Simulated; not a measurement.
`BC(C)[SeH]` + `N[SiH](O)F` → `B[SiH](N)F` + `CC(O)[SeH]`  (redistribution)

Calculated with an electronic-structure code (gas phase, PBE0-D4/def2-TZVP geometries, no zero-point term in ΔE). CBS: MP2 limit from def2 TZ/QZ plus the TZ coupled-cluster correction, frozen cores. This one scheme is used for every species. Functionals use def2-TZVPP. For Se outer-core shells are correlated without core-valence functions, which leaves a few kJ/mol of doubt a bond. Scalar relativity is left out up to krypton. One conformer a species, not always the lowest.

```
     species  PBE-D4 energy (Eh)
`BC(C)[SeH]`         -2506.31627
`N[SiH](O)F`          -521.60050
`B[SiH](N)F`          -471.72911
`CC(O)[SeH]`         -2556.10830
```

Work out ΔE.

ΔE = (-471.72911) + (-2556.10830) − (-2506.31627) − (-521.60050) = 0.07936 Eh = +49.8 kcal/mol. CCSD(T)/CBS gives +55.2 kcal/mol.

Largest T1 diagnostic among the species: 0.012.

From PBE to PBE0 (25 % exact exchange), in def2-TZVPP and without D4, ΔE moves by +2.6 kcal/mol.

Wall-clock times of runs on species here: PBE0-D4/def2-TZVP vibrational analysis (2 runs), 80 to 87 s each. They ran on 2 threads of AMD EPYC 7R13 or Intel Xeon Platinum 8488C. Shared hosts; development build.
